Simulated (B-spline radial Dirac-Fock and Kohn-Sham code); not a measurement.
Photoemission from Es at 2840 eV, detector at θ = 60°, φ = 180°

System: atomic einsteinium in the configuration [Rn] 5f11 7s2. Method: Dirac-Hartree-Slater photoionisation with a Latter tail; cross sections with all multipoles, angular parameters from the dipole term and its interference with E2. Computed with a radial B-spline solver. Thresholds are orbital energies of the model. For linearly polarised light dσ/dΩ = σ/(4π) [1 + β P₂(cos θ) + (δ + γ cos²θ) sin θ cos φ], with θ from the polarisation vector and φ the angle between the beam and the projection of the electron momentum on the plane normal to the polarisation. The dipole factor is 1 + βP₂ and the non-dipole term is the rest of the bracket. Open shells are filled statistically over j.

The run's input, task.json:

```json
{"items": [{
  "Z": 99,
  "q": 0,
  "cfg": [[1, 0, 2], [2, 0, 2], [2, 1, 6], [3, 0, 2], [3, 1, 6], [3, 2, 10], [4, 0, 2], [4, 1, 6], [4, 2, 10], [4, 3, 14], [5, 0, 2], [5, 1, 6], [5, 2, 10], [5, 3, 11], [6, 0, 2], [6, 1, 6], [7, 0, 2]],
  "A": 252,
  "rrms": 5.8505,
  "do": "xps",
  "hv": [55.9, 80, 145.0, 150, 298.0, 312.0, 400, 444.0, 796.0, 811.0, 910.0, 942.0, 1130.0, 1200.0, 1253.6, 1410.0, 1486.9, 1550.0, 2000, 2630.0, 2840.0, 4640.0, 5410.0, 6000, 7700.0, 8480.0, 9251.7, 9680.0, 11500.0]
}]}
```

Run with: `python xray2_run.py task.json out`

```tsv
subshell	threshold (eV)	σ (kb)	β	γ	δ	dipole factor	non-dipole term	dσ/dΩ (kb/sr)
4s	1856.5	12.2	1.43	1.07	0.005	0.821	-0.235	0.571
4p1/2	1674.0	12.9	1.21	0.88	0.030	0.848	-0.217	0.648
4p3/2	1315.6	48.7	1.24	0.35	0.011	0.845	-0.086	2.95
4d3/2	1023.6	66.7	1.05	-0.03	0.010	0.868	-0.001	4.60
4d5/2	959.2	95.1	1.26	-0.06	0.010	0.842	+0.004	6.41
4f5/2	573.1	69.4	1.06	0.26	0.100	0.867	-0.143	4.00
4f7/2	555.1	86.4	1.06	0.29	0.101	0.868	-0.149	4.94
5s	428.4	4.32	1.56	0.73	-0.002	0.805	-0.157	0.223
5p1/2	352.6	4.48	1.57	0.52	-0.019	0.804	-0.095	0.252
5p3/2	259.9	13.6	1.46	0.17	-0.008	0.817	-0.030	0.849
5d3/2	147.6	14.2	1.28	-0.05	0.012	0.841	0.000	0.948
5d5/2	133.8	19.7	1.41	-0.04	0.011	0.824	-0.001	1.29
5f5/2	10.83	5.70	1.13	0.33	0.093	0.858	-0.153	0.320
5f7/2	8.85	6.88	1.12	0.36	0.094	0.860	-0.160	0.384
6s	62.30	0.919	1.58	0.66	-0.002	0.802	-0.141	0.0484
6p1/2	39.46	0.803	1.61	0.44	-0.020	0.798	-0.077	0.0461
6p3/2	24.83	2.00	1.50	0.14	-0.009	0.813	-0.023	0.126
7s	5.56	0.0704	1.59	0.65	-0.003	0.802	-0.138	0.00371
```
